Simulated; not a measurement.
He I, configuration [He] (the NIST ground configuration).

Calculated with a radial shooting solver on a logarithmic mesh with Libxc functionals: non-relativistic Kohn-Sham, B86b exchange with PBE correlation, spin-unpolarised, spherical densities, point nucleus.

Energy parts (Ry):
part                     energy
total                  -5.80565
kinetic                 5.73161
electron-nucleus      -13.48263
Hartree                 4.06120
exchange-correlation   -2.11583

Orbitals (lengths in bohr, moments of r in powers of bohr; <r^-3> diverges for s and p1/2; r(max) is where P^2 peaks):
| orbital | occ. | eigenvalue (Ry) | <r^-3> | <1/r> | r(max) | <r^2> |
|---|---|---|---|---|---|---|
| 1s | 2 | -1.16442 | - | 1.685 | 0.5594 | 1.248 |

The highest occupied level is 1s at -15.843 eV. For comparison, the ionisation energy in NIST's Atomic Spectra Database is 24.587 eV (measured). In exact Kohn-Sham theory the highest level is minus the ionisation energy, but local and semilocal functionals leave it too shallow, through self-interaction and a potential that decays too fast; potentials with the right tail come closer. The electron density at the nucleus is 3.705 e/bohr^3. Summed over all electrons, <r^2> = 2.497 bohr^2, which gives a Langevin (diamagnetic) susceptibility term of -1.98 x 10^-6 cm^3/mol. Virial ratio -V/T = 2.01292. The density falls to 0.001 e/bohr^3 at r = 2.55 bohr.

Timing: the run behind this took 0.04 s (wall time) on one thread (processor not recorded).
